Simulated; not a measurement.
Input for the program:
Input:
```yaml
crystal:
  periodic: [false, false, false]
  atoms:
    - {symbol: O, position_ang: [-0.00000000, -0.00000000, -0.97800273]}
    - {symbol: S, position_ang: [0.00000000, 0.00000000, 0.48900137]}
basis:
  gaussian:
    orbitals: def2-TZVP
hamiltonian:
  xc: pbe0
magnetization: {spin_polarized: true, initial_magnetization: 2}
```

Task: What does this run give for the <S^2>, total energy, number of basis functions?

Result: 
- <S^2>: 2.011
- total energy: -473.1933 Eh
- number of basis functions: 68
